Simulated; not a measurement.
All-electron atom: the silver ion Ag2+ in [Kr] 4d9 (the NIST ground configuration). Method: scalar-relativistic Kohn-Sham, LDA (Slater exchange, Perdew-Zunger correlation), spin-unpolarised, spherical densities, point nucleus; computed with a radial shooting solver on a logarithmic mesh with Libxc functionals.

Normalised radial functions P(r) = r R(r), r in bohr:

r             2p       4s       4p
0.001065  0.0046   0.0496   0.0009
0.00122   0.0059   0.0560   0.0011
0.001386  0.0073   0.0626   0.0014
0.001588  0.0093   0.0704   0.0017
0.001805  0.0117   0.0785   0.0022
0.002068  0.0149   0.0880   0.0028
0.00237   0.0190   0.0985   0.0036
0.002693  0.0239   0.1093   0.0045
0.003086  0.0304   0.1217   0.0057
0.003507  0.0382   0.1344   0.0071
0.004018  0.0486   0.1487   0.0091
0.004603  0.0618   0.1639   0.0116
0.005232  0.0775   0.1788   0.0145
0.005994  0.0984   0.1951   0.0184
0.006812  0.1230   0.2105   0.0230
0.007805  0.1556   0.2264   0.0291
0.008942  0.1964   0.2414   0.0367
0.01016   0.2438   0.2539   0.0455
0.01164   0.3057   0.2643   0.0570
0.01323   0.3767   0.2705   0.0701
0.01516   0.4682   0.2719   0.0870
0.01737   0.5784   0.2662   0.1072
0.01974   0.7015   0.2529   0.1296
0.02262   0.8546   0.2285   0.1573
0.02571   1.0209   0.1947   0.1869
0.02945   1.2209   0.1458   0.2219
0.03374   1.4433   0.0832   0.2599
0.03835   1.6693   0.0121   0.2969
0.04394   1.9199  -0.0742   0.3356
0.04994   2.1561  -0.1621   0.3684
0.05721   2.3935  -0.2563   0.3955
0.06555   2.5993  -0.3428   0.4092
0.0745    2.7461  -0.4071   0.4045
0.08535   2.8327  -0.4452   0.3749
0.09778   2.8307  -0.4399   0.3145
0.1111    2.7377  -0.3864   0.2265
0.1273    2.5405  -0.2733   0.1002
0.1447    2.2716  -0.1170  -0.0446
0.1658    1.9192   0.0886  -0.2145
0.1899    1.5306   0.3093  -0.3824
0.2159    1.1658   0.4988  -0.5164
0.2473    0.8133   0.6415  -0.6074
0.2811    0.5377   0.6866  -0.6222
0.3221    0.3168   0.6142  -0.5458
0.369     0.1683   0.4117  -0.3702
0.4194    0.0834   0.1196  -0.1253
0.4805    0.0348  -0.2561   0.1908
0.5461    0.0134  -0.6162   0.5026
0.6256    0.0041  -0.9421   0.8013
0.7168    0.0010  -1.1555   1.0220
0.8146    0.0002  -1.2270   1.1308
0.9333    0.0000  -1.1689   1.1336
1.061     0.0000  -1.0166   1.0433
1.215     0.0000  -0.7979   0.8791
1.392     0.0000  -0.5695   0.6821
1.582     0.0000  -0.3794   0.4982
1.813     0.0000  -0.2232   0.3284
2.061     0.0000  -0.1225   0.2040
2.361     0.0000  -0.0576   0.1116
2.705     0.0000  -0.0236   0.0545
3.074     0.0000  -0.0089   0.0248
3.522     0.0000  -0.0027   0.0093
4.003     0.0000  -0.0007   0.0032
4.586     0.0000  -0.0001   0.0009

2p: eigenvalue -3367.0 eV, 0 radial nodes, <r> = 0.118 bohr, 90 % of the charge inside 0.192 bohr. 4s: eigenvalue -117.65 eV, 3 radial nodes at r = 0.0391, 0.157, 0.439 bohr, <r> = 0.909 bohr, 90 % of the charge inside 1.32 bohr. 4p: eigenvalue -81.103 eV, 2 radial nodes at r = 0.139, 0.444 bohr, <r> = 0.995 bohr, 90 % of the charge inside 1.47 bohr.

The run behind this needed 0.11 s of wall time on one thread of Arm Neoverse V1. The host was shared, so the time is rough.
